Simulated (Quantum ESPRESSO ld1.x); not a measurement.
Problem. The aim is neutral francium in [Rn] 7s1. This ld1.x (Quantum ESPRESSO 7.5) run was made with `OMP_NUM_THREADS=1 ld1.x < ld1.in > ld1.out`. Can the result be used? Name any fault.

```
 &input
    zed=87.0,
    iswitch=1,
    rel=1,
    lsd=1,
    dft='SLA-VWN',
    config='[Rn] 7s1',
    xmin=0.0,
    prefix='ld1',
    max_out_wfc=37,
    file_charge='ld1.rho',
 /
```

Output (excerpt):

```
     Program LD1 v.7.5 starts

     --------------------------- All-electron run ----------------------------

     scalar relativistic calculation

     atomic number is 87.00
     dft =SLA-VWN   lsd =1 sic =0 latt =0  beta=0.20 tr2=1.0E-14
     Exchange-correlation= SLA-VWN
                           (   1   2   0   0   0   0   0)
     mesh =2135 r(mesh) = 100.09221 a.u. xmin = -8.00 dx = 0.00800
     1 Ry =  13.60569312 eV, c = 137.03599908

     n l     nl                  e(Ry)          e(Ha)          e(eV)
     1 0     1S 1( 1.00)     -7448.5808     -3724.2904   -101343.1050
     2 0     2S 1( 1.00)     -1362.7128      -681.3564    -18540.6524
     2 1     2P 1( 3.00)     -1151.8464      -575.9232    -15671.6687
     3 0     3S 1( 1.00)      -336.1115      -168.0558     -4573.0301
     3 1     3P 1( 3.00)      -276.7184      -138.3592     -3764.9457
     4 0     4S 1( 1.00)       -81.2531       -40.6265     -1105.5044
     4 1     4P 1( 3.00)       -61.8183       -30.9091      -841.0802
     3 2     3D 1( 5.00)      -220.7793      -110.3896     -3003.8553
     5 0     5S 1( 1.00)       -16.3087        -8.1543      -221.8910
     5 1     5P 1( 3.00)       -10.5494        -5.2747      -143.5317
     4 2     4D 1( 5.00)       -40.7999       -20.3999      -555.1107
     6 0     6S 1( 1.00)        -2.1075        -1.0538       -28.6741
     5 2     5D 1( 5.00)        -4.2387        -2.1194       -57.6705
     4 3     4F 1( 7.00)       -17.9670        -8.9835      -244.4532
     6 1     6P 1( 3.00)        -0.9071        -0.4536       -12.3421
     7 0     7S 1( 1.00)        -0.1837        -0.0918        -2.4993
     1 0     1S 2( 1.00)     -7448.5806     -3724.2903   -101343.1014
     2 0     2S 2( 1.00)     -1362.7127      -681.3563    -18540.6504
     2 1     2P 2( 3.00)     -1151.8463      -575.9231    -15671.6670
     3 0     3S 2( 1.00)      -336.1114      -168.0557     -4573.0282
     3 1     3P 2( 3.00)      -276.7183      -138.3591     -3764.9438
     4 0     4S 2( 1.00)       -81.2529       -40.6264     -1105.5015
     4 1     4P 2( 3.00)       -61.8180       -30.9090      -841.0770
     3 2     3D 2( 5.00)      -220.7792      -110.3896     -3003.8535
     5 0     5S 2( 1.00)       -16.3082        -8.1541      -221.8840
     5 1     5P 2( 3.00)       -10.5487        -5.2744      -143.5224
     4 2     4D 2( 5.00)       -40.7996       -20.3998      -555.1072
     6 0     6S 2( 1.00)        -2.1054        -1.0527       -28.6455
     5 2     5D 2( 5.00)        -4.2377        -2.1188       -57.6562
     4 3     4F 2( 7.00)       -17.9667        -8.9834      -244.4496
     6 1     6P 2( 3.00)        -0.9008        -0.4504       -12.2565
     7 0     7S 2( 0.00)        -0.1511        -0.0755        -2.0557

     final scf error:  3.1E-15 reached in  26 iterations

     Etot =  -48492.269685 Ry,  -24246.134842 Ha, -659770.940166 eV
     Total magnetization:    1.00 Bohr mag.

     Ekin =   55862.116348 Ry,   27931.058174 Ha,  760042.812230 eV
     Encl = -121873.071823 Ry,  -60936.535911 Ha,-1658167.615179 eV
     Eh   =   18349.665797 Ry,    9174.832898 Ha,  249659.921738 eV
     Exc  =    -830.980006 Ry,    -415.490003 Ha,  -11306.058954 eV
```

Solution. Yes, it can be used (ignored). The line at issue: xmin=0.0. A value of zero is read as not set, so the default xmin is used, as the mesh line shows.

Cost: of two timed runs behind this, the shorter took 0.88 s of wall time and the longer 0.89 s, on one thread (processor not recorded).
